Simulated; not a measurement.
Cost and result up the ladder for AlH2(NMe2) (C₂H₈AlN) (12 atoms). Total charge 0; singlet. Geometry: PBE0-D4/def2-SVP.

```xyz
12

Al   -1.3582    0.1619    1.2647
C     0.0932    0.8926   -1.0753
C     0.9596   -1.0163    0.0983
N    -0.0559    0.0070    0.0534
H    -1.3847   -0.8980    2.4461
H    -2.4027    1.3407    1.0650
H     1.0690    1.4177   -1.0619
H    -0.6967    1.6598   -1.0816
H     0.0369    0.3470   -2.0383
H     0.8191   -1.6731    0.9709
H     0.9426   -1.6550   -0.8071
H     1.9778   -0.5841    0.1657
```

The program on 2 threads of Intel Xeon 6975P-C on a shared host. Times are rough, and most runs start from the orbitals of an earlier one. ωB97X-V/def2-TZVP serves as the yardstick here, not as an exact answer. Differences are given only for rows in sets of like size (and for xTB, whose basis is part of the method), since another set adds its own error. Binding counts from free atoms at the same level (Al doublet, C triplet, N quartet, H doublet; other spins of the atoms weren't run), without zero-point energy or a counterpoise term.

Correlated methods freeze 8 core orbitals. Another isomer (singlet) lies 1.54 eV lower at PBE0-D4/def2-TZVP; other spin states weren't run for this one.

Correlated methods converge slowly with the basis.

```csv
level,functions,wall time,binding energy per atom (eV),difference from ωB97X-V/def2-TZVP (eV)
HF/STO-3G,32,0.2 s,3.47,–
HF/def2-TZVP,178,1.1 s,2.63,-0.97
PBE-D4/def2-SVP,100,1.1 s,3.66,–
PBE0-D4/def2-SVP,100,1.3 s,3.61,–
PBE-D4/def2-TZVP (with forces),178,2 s,3.63,0.03
PBE0-D4/def2-TZVP,178,2.3 s,3.58,-0.02
r2SCAN-D4/def2-TZVP,178,2.4 s,3.58,-0.02
r2SCAN0-D4/def2-TZVP,178,3.6 s,3.54,-0.06
ωB97X-V/def2-TZVP,178,5.5 s,3.60,0.00
CCSD(T)/def2-TZVP,178,19 s,3.46,-0.15
```
